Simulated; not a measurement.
Start from `CO[SiH](N)F` and change one atom or group to get `N[Si@@H](F)O[Si@@H](N)F`.

PBE0-D4/def2-TZVP geometries, multiplicity 1. Each molecule was computed in one conformer, which needn't be the lowest.

| property | `CO[SiH](N)F` |
| --- | --- |
| HOMO–LUMO gap (PBE/def2-TZVPP) / eV | 6.56 |
| LUMO energy (ωB97M-V/def2-TZVPP) / eV | 2.39 |
| HOMO energy (PBE/def2-TZVPP) / eV | -6.40 |
| LUMO energy (PBE0/def2-TZVPP) / eV | 0.99 |
| LUMO energy (B3LYP/def2-TZVPP) / eV | 0.64 |
| HOMO–LUMO gap (PBE0/def2-TZVPP) / eV | 8.91 |

Q: What does the change do to each property? (Estimate.)

A: Computed: 
| property | `N[Si@@H](F)O[Si@@H](N)F` | shift |
| --- | --- | --- |
| HOMO–LUMO gap (PBE/def2-TZVPP) / eV | 6.57 | 0.01 |
| LUMO energy (ωB97M-V/def2-TZVPP) / eV | 2.26 | -0.13 |
| HOMO energy (PBE/def2-TZVPP) / eV | -6.52 | -0.12 |
| LUMO energy (PBE0/def2-TZVPP) / eV | 0.89 | -0.10 |
| LUMO energy (B3LYP/def2-TZVPP) / eV | 0.52 | -0.12 |
| HOMO–LUMO gap (PBE0/def2-TZVPP) / eV | 8.92 | 0.01 |

B3LYP here is the variant with VWN-RPA as its local correlation; programs differ in this.

Positive LUMOs are unbound, so they and the gaps depend on the basis.

Wall times of runs on species here (11 to 13 atoms): PBE0-D4/def2-TZVPP single point (2 runs), 1.5 to 19 s each on 2 to 4 threads; PBE0-D4/def2-TZVP vibrational analysis, 87 s on 4 threads. The processor wasn't recorded. The program was a development build.
